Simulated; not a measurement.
Two isomers of CH5FOSi2: A = `F[Si@@H]1O[C@H]1[SiH3]`, B = `F[SiH]1C[SiH2]O1`.

Computed with an electronic-structure code on PBE0-D4/def2-TZVP structures; ΔE is electronic, products minus reactants. CCSD(T)/CBS is the MP2 limit (def2-TZVPP, def2-QZVPP) plus CCSD(T) − MP2 in def2-TZVPP, frozen cores. Functionals use def2-TZVPP. B3LYP here is the variant with VWN-RPA as its local correlation; programs differ in this.

A:

```xyz
10

F     2.6246   -1.6213   -0.1330
Si    1.4317   -0.6784   -0.5743
O     1.3557    0.8148    0.0818
C     0.2256   -0.0722    0.6087
Si   -1.4782    0.5631    0.1847
H     1.2472   -0.8394   -2.0227
H     0.4014   -0.3292    1.6546
H    -1.7378    1.8762    0.8297
H    -2.4796   -0.4285    0.6602
H    -1.5905    0.7149   -1.2896
```

B:

Z-matrix (Å, degrees):
```
Si
C 1 1.872
Si 1 2.472 2 49.1
F 1 1.591 2 113.8 3 -113.6
O 1 1.657 2 91.8 3 0.7
H 1 1.477 2 120.0 3 118.6
H 2 1.090 1 115.4 3 115.8
H 2 1.091 1 115.6 3 -114.5
H 3 1.483 1 124.5 2 -96.5
H 3 1.483 1 124.7 2 95.2
```

Question: Which is lower in electronic energy at CCSD(T)/CBS, and by how much? (An estimate is asked.)

Answer: the program gave: B, by 310.7 kJ/mol.

Question: Give E(B) − E(A) in kJ/mol with CCSD/def2-TZVPP, B2PLYP, r2SCAN-D4, HF/def2-TZVPP, B3LYP, MP2/def2-TZVPP, PBE-D4. (Estimate.)

Answer: The calculation gave: CCSD/def2-TZVPP -310.6, B2PLYP -303.7, r2SCAN-D4 -304.3, HF/def2-TZVPP -322.1, B3LYP -295.3, MP2/def2-TZVPP -315.9, PBE-D4 -286.1. None reverses the order clearly.

Largest T1 diagnostic: 0.014.

In def2-TZVPP, CCSD(T) changes the Hartree–Fock value by +15.8 kJ/mol (the triples alone add +4.2 kJ/mol) and MP2 changes it by +6.2 kJ/mol. From PBE to PBE0 (25 % exact exchange), in def2-TZVPP and without D4, E(B) − E(A) moves by −18.7 kJ/mol.

Wall times of runs on species here (10 atoms): PBE-D4/def2-TZVPP single point (2 runs), 1.9 to 2.3 s each; PBE0-D4/def2-TZVPP single point (2 runs), 2.1 to 2.8 s each; r2SCAN-D4/def2-TZVPP single point (2 runs), 3 to 3.8 s each; PBE0-D4/def2-TZVP relaxation (2 runs), 19 to 25 s each; CCSD(T)/def2-TZVPP single point (2 runs), 53 to 92 s each; PBE0-D4/def2-TZVP vibrational analysis, 95 s. They ran on 4 threads of Arm Neoverse V2 (where recorded). Some hosts were shared with other jobs. The program was a development build.
